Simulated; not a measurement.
Species: Pb3+. Configuration: [Xe] 4f14 5d9.5 6s1.5 (fractional occupations, a model configuration). Method: Dirac Kohn-Sham, BP86, spin-unpolarised, spherical densities, finite nucleus; open shells fill j = l - 1/2 first; Fermi nuclear charge, rms radius 5.5012 fm; computed with a radial shooting solver on a logarithmic mesh with Libxc functionals.

Normalised radial functions P(r) = r R(r) (large component), r in bohr:

```
   r/bohr * 5p3/2, o 5d3/2 (the largest magnitude, 1.17, reaches the edge; | marks zero, & curves that meet)
 0.000969                             &
 0.001119                             &
 0.001303                             &
 0.001517                             &
 0.001766                             &
 0.002056                             &
 0.002393                             &
 0.002764                             &
 0.003217                             &
 0.003745                             &
  0.00436                             o*
 0.005076                             o*
 0.005909                             o*
 0.006825                             o*
 0.007945                             o *
 0.009249                             o *
  0.01077                             o *
  0.01254                             o  *
  0.01459                             o   *
  0.01699                             |o  *
  0.01962                             |o   *
  0.02284                             |o    *
  0.02659                             |o     *
  0.03096                             | o    *
  0.03604                             |  o   *
  0.04195                             |  o   *
  0.04845                             |   o *
   0.0564                             |   *o
  0.06566                             | *   o
  0.07644                            *|      o
  0.08899                        *    |       o
   0.1036                     *       |       o
   0.1196                   *         |      o
   0.1393                   *         |    o
   0.1622                     *       |  o
   0.1888                          * o|
   0.2198                        o    |  *
   0.2558                    o        |        *
   0.2955                  o          |             *
    0.344                 o           |              *
   0.4004                    o        |           *
   0.4662                         o   |   *
   0.5427                       *     | o
   0.6318             *               |         o
   0.7355      *                      |               o
   0.8494  *                          |                    o
   0.9889  *                          |                      o
    1.151      *                      |                      o
     1.34            *                |                    o
     1.56                 *           |                o
    1.816                      *      |            o
    2.098                         *   |        o
    2.442                           * |     o
    2.843                            *|  o
    3.309                             *o
    3.853                             *o
    4.485                             &
     5.18                             &
     6.03                             &
     7.02                             &
    8.173                             &
```

5p3/2: eigenvalue -110.57 eV, 3 radial nodes at r = 0.0719, 0.205, 0.498 bohr, <r> = 1.00 bohr, 90 % of the charge inside 1.44 bohr. 5d3/2: eigenvalue -52.783 eV, 2 radial nodes at r = 0.180, 0.515 bohr, <r> = 1.24 bohr, 90 % of the charge inside 1.86 bohr.

Time and hardware: the calculation behind this took 0.18 s of wall time on one thread (processor not recorded).
